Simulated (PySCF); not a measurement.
## Telling isomers of C₅H₆F₃P apart by NMR

Theoretical values (PySCF 2.14): geometry from GFN2-xTB, PBE0/pcSseg-1 with gauge-including orbitals. Isolated molecule, one averaged value for each set of equivalent atoms, single conformer, relativity neglected.

δ = σ(ref) − σ, references computed at the same level: ¹H, ¹³C vs TMS. Splittings of carbon signals by F and P are missing where no couplings were computed. Where no couplings were computed, multiplicities follow the n + 1 count of equivalent neighbours, and m marks all less simple cases (inequivalent or close neighbours, rings, F or P nearby). Shifts are as computed. Against solution values, carbons near 30 ppm lie about +3 ppm off and those near 130 ppm about +5 ppm. Of 1211 compounds with measured shifts, 218 miss one by over three times the rms of a fit or turn the order of signals round; such compounds aren't used in these exercises.

(1) Tabulate the signals of `CC1=C(C(F)(F)F)P1C`, `C=CP(C)C(F)=C(F)F`, `CC#CP(C)C(F)(F)F`, `C=C(C)/P=C\C(F)(F)F` and their relative energies.

(2) What is the quickest way to tell CC#CP(C)C(F)(F)F from C=C(C)/P=C\C(F)(F)F?

(3) What is the quickest way to tell CC1=C(C(F)(F)F)P1C from C=CP(C)C(F)=C(F)F?

(4) What is the quickest way to tell C=CP(C)C(F)=C(F)F from CC#CP(C)C(F)(F)F?

Answers

(1) 
| SMILES | carbon types | δC | δH | E rel. (kcal/mol) |
| --- | --- | --- | --- | --- |
| CC1=C(C(F)(F)F)P1C | 3×C 2×CH3 | 156.4, 134.7, 127.2, 26.0, 16.5 | 2.74 (m, 3H), 0.89 (m, 3H) | 0.1 |
| C=CP(C)C(F)=C(F)F | 2×C 1×CH 1×CH2 1×CH3 | 169.7, 148.7, 138.2, 130.3, 9.3 | 6.78 (m, 1H), 6.18 (m, 1H), 5.71 (m, 1H), 1.53 (m, 3H) | 18.0 |
| CC#CP(C)C(F)(F)F | 3×C 2×CH3 | 141.4, 114.3, 78.7, 12.9, 6.1 | 2.21 (s, 3H), 1.62 (m, 3H) | 4.7 |
| C=C(C)/P=C\C(F)(F)F | 2×C 1×CH 1×CH2 1×CH3 | 183.1, 158.9, 131.0, 130.7, 26.0 | 8.61 (m, 1H), 6.05 (m, 1H), 5.53 (m, 1H), 2.23 (m, 3H) | 0.0 |

Energies are electronic energies at PBE0/pcSseg-1 on these geometries, without zero-point or thermal terms, each for the one conformer computed, which needn't be the lowest.

(2) Both give the same number of carbon signals, but DEPT or the intensities differ. The first has an alkyne carbon (C) at 78.7 ppm, the second a carbon double-bonded to a heavier main-group atom (CH) at 183.1 ppm. Their most deshielded carbons lie at 141.4 and 183.1 ppm. In the proton spectra the most deshielded non-exchanging signals are 2.21 (s, 3H) and 8.61 (m, 1H).

(3) Both give the same number of carbon signals, but DEPT or the intensities differ. The first has a methyl carbon bonded to P (CH3) at 26.0 ppm, the second an alkene CH at 148.7 ppm. Their most deshielded carbons lie at 156.4 and 169.7 ppm. In the proton spectra the most deshielded non-exchanging signals are 2.74 (m, 3H) and 6.78 (m, 1H).

(4) Both give the same number of carbon signals, but DEPT or the intensities differ. The first has an alkene CH at 148.7 ppm, the second an alkyne carbon (C) at 78.7 ppm. Their most deshielded carbons lie at 169.7 and 141.4 ppm. In the proton spectra the most deshielded non-exchanging signals are 6.78 (m, 1H) and 2.21 (s, 3H).

Time and hardware: 4 timed runs behind this (PBE0/pcSseg-1 NMR shielding; inputs of 15 atoms) needed 30 to 84 s of wall time each, on one thread of Arm Neoverse V1 (where recorded). Some hosts were shared with other jobs, which can slow a run.
